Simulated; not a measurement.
La3+, 54 electrons, occupied as [Xe]. Calculated with a radial shooting solver on a logarithmic mesh with Libxc functionals: scalar-relativistic Kohn-Sham, SOGGA, spin-polarised, spherical densities, finite nucleus; Fermi nuclear charge, rms radius 4.855 fm.

Unscreened Slater integrals over Kohn-Sham orbitals (hartree). They are taken over the spin-up orbitals. Empty in this configuration: 4f.

F0(5p,5p): 0.51268
F2(5p,5p): 0.27840
F0(5p,5s): 0.54388
G1(5p,5s): 0.36666
F0(5p,4d): 0.63685
F2(5p,4d): 0.18652
G1(5p,4d): 0.054056
G3(5p,4d): 0.052504
F0(5p,4p): 0.64480
F2(5p,4p): 0.16941
G0(5p,4p): 0.033456
G2(5p,4p): 0.043349
F0(5p,4f): 0.59450
F2(5p,4f): 0.22986
G2(5p,4f): 0.13777
G4(5p,4f): 0.10396
F0(5s,5s): 0.58370
F0(5s,4d): 0.71082
G2(5s,4d): 0.080847
F0(5s,4p): 0.72136
G1(5s,4p): 0.054860
F0(5s,4f): 0.65405
G3(5s,4f): 0.14966
F0(4d,4d): 1.1739
F2(4d,4d): 0.59783
F4(4d,4d): 0.39966
F0(4d,4p): 1.2299
F2(4d,4p): 0.63077
G1(4d,4p): 0.80255
G3(4d,4p): 0.50127
F0(4d,4f): 0.96741
F2(4d,4f): 0.45163
F4(4d,4f): 0.28539
G1(4d,4f): 0.53338
G3(4d,4f): 0.33057
G5(4d,4f): 0.23256
F0(4p,4p): 1.2956
F2(4p,4p): 0.68052
F0(4p,4f): 1.0028
F2(4p,4f): 0.46272
G2(4p,4f): 0.39545
G4(4p,4f): 0.27021
F0(4f,4f): 0.83173
F2(4f,4f): 0.38689
F4(4f,4f): 0.24096
F6(4f,4f): 0.17283

The calculation behind this took 0.23 s of wall time on one thread (processor not recorded).
